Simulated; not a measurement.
Results at the PBE0-D4/def2-TZVP geometry: HOMO–LUMO gap (B3LYP/def2-TZVPP) 7.25 eV; LUMO energy (PBE/def2-TZVPP) 0.24 eV; HOMO–LUMO gap (PBE0/def2-TZVPP) 7.83 eV.

Each molecule was computed in one conformer, which needn't be the lowest.

(1) Which molecule gave them?
A. `N=C1[C@@H](F)[C@@H]1F`
B. `CCN(C)C`
C. `[Cl][Ga]1[O][SiH2]1`
D. `CCC(C)N`

## Answers

(1) D. The others give `CCN(C)C`: 6.85, 0.44, 7.38; `N=C1[C@@H](F)[C@@H]1F`: 5.53, -2.87, 5.97; `[Cl][Ga]1[O][SiH2]1`: 4.31, -3.04, 4.71.

B3LYP here is the variant with VWN-RPA as its local correlation; programs differ in this.

Wall-clock times of runs on species here: PBE0-D4/def2-TZVP vibrational analysis (3 runs), 2 to 4 min each. They ran on 2 to 4 threads of Arm Neoverse V1 or Intel Xeon Platinum 8375C (where recorded), plus one NVIDIA H100 GPU for one of the runs. Some shared hosts and GPUs; development build.
